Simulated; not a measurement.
All-electron atom: Pu4+ in [Rn] 5f2 6f2 (not the ground configuration).

Method: Dirac Kohn-Sham, PBE, spin-unpolarised, spherical densities, point nucleus; open shells are shared between the two j in proportion to 2j + 1; computed with a radial shooting solver on a logarithmic mesh with Libxc functionals.

Energy parts (Ry):
part                        energy
total                  -59373.6964
kinetic                 73794.7177
electron-nucleus      -153839.1215
Hartree                 21662.4455
exchange-correlation     -991.7381

Orbitals (lengths in bohr, moments of r in powers of bohr; r(max) is where P^2 peaks; r(90%) holds 90 % of the orbital's charge):
| orbital | occ. | eigenvalue (Ry) | r(max) | <r^2> | <r^4> | r(90%) | small-component weight |
|---|---|---|---|---|---|---|---|
| 1s1/2 | 2 | -8979.063 | 0.007793 | 0.0002456 | 1.739e-07 | 0.0245 | 1.34e-01 |
| 2s1/2 | 2 | -1694.345 | 0.04692 | 0.003608 | 0.00002336 | 0.0866 | 3.18e-02 |
| 2p1/2 | 2 | -1634.480 | 0.03330 | 0.002476 | 0.00001330 | 0.0749 | 3.19e-02 |
| 2p3/2 | 4 | -1321.022 | 0.04251 | 0.003640 | 0.00002606 | 0.0889 | 2.67e-02 |
| 3s1/2 | 2 | -434.1633 | 0.1326 | 0.02336 | 0.0008304 | 0.210 | 1.09e-02 |
| 3p1/2 | 2 | -407.0710 | 0.1226 | 0.02096 | 0.0007025 | 0.202 | 1.09e-02 |
| 3p3/2 | 4 | -334.4280 | 0.1409 | 0.02706 | 0.001146 | 0.229 | 9.36e-03 |
| 3d3/2 | 4 | -292.1290 | 0.1082 | 0.02024 | 0.0007214 | 0.204 | 9.25e-03 |
| 3d5/2 | 6 | -277.5842 | 0.1130 | 0.02186 | 0.0008287 | 0.211 | 8.88e-03 |
| 4s1/2 | 2 | -115.4689 | 0.2948 | 0.1078 | 0.01666 | 0.442 | 4.00e-03 |
| 4p1/2 | 2 | -103.2076 | 0.2907 | 0.1073 | 0.01690 | 0.445 | 3.90e-03 |
| 4p3/2 | 4 | -84.05372 | 0.3258 | 0.1344 | 0.02629 | 0.497 | 3.31e-03 |
| 4d3/2 | 4 | -64.71400 | 0.3132 | 0.1330 | 0.02723 | 0.503 | 3.10e-03 |
| 4d5/2 | 6 | -61.21840 | 0.3231 | 0.1415 | 0.03072 | 0.518 | 2.96e-03 |
| 4f5/2 | 6 | -35.78603 | 0.2734 | 0.1333 | 0.03147 | 0.522 | 2.62e-03 |
| 4f7/2 | 8 | -34.85734 | 0.2778 | 0.1374 | 0.03335 | 0.530 | 2.56e-03 |
| 5s1/2 | 2 | -29.41062 | 0.6089 | 0.4553 | 0.2896 | 0.900 | 1.32e-03 |
| 5p1/2 | 2 | -24.56764 | 0.6251 | 0.4916 | 0.3433 | 0.940 | 1.22e-03 |
| 5p3/2 | 4 | -19.87439 | 0.6965 | 0.6127 | 0.5329 | 1.05 | 1.02e-03 |
| 5d3/2 | 4 | -12.77325 | 0.7466 | 0.7557 | 0.8489 | 1.18 | 8.31e-04 |
| 5d5/2 | 6 | -12.06067 | 0.7693 | 0.8043 | 0.9620 | 1.22 | 7.88e-04 |
| 5f5/2 | 0.857143 | -4.38837 | 0.9349 | 1.502 | 3.893 | 1.74 | 4.44e-04 |
| 5f7/2 | 1.14286 | -4.28346 | 0.9500 | 1.554 | 4.167 | 1.77 | 4.30e-04 |
| 6s1/2 | 2 | -7.61670 | 1.260 | 2.000 | 5.571 | 1.88 | 3.64e-04 |
| 6p1/2 | 2 | -6.07035 | 1.354 | 2.373 | 7.956 | 2.06 | 3.09e-04 |
| 6p3/2 | 4 | -5.11442 | 1.515 | 2.973 | 12.47 | 2.31 | 2.51e-04 |
| 6f5/2 | 0.857143 | -1.46712 | 3.157 | 13.42 | 262.0 | 4.99 | 6.37e-05 |
| 6f7/2 | 1.14286 | -1.45567 | 3.195 | 13.67 | 271.4 | 5.03 | 6.29e-05 |

The highest occupied level is 6f7/2 at -19.805 eV. The density falls to 0.001 e/bohr^3 at r = 4.83 bohr.

The run behind this took 0.31 s of wall time on one thread of Arm Neoverse N1. The host was shared, so the time is rough.
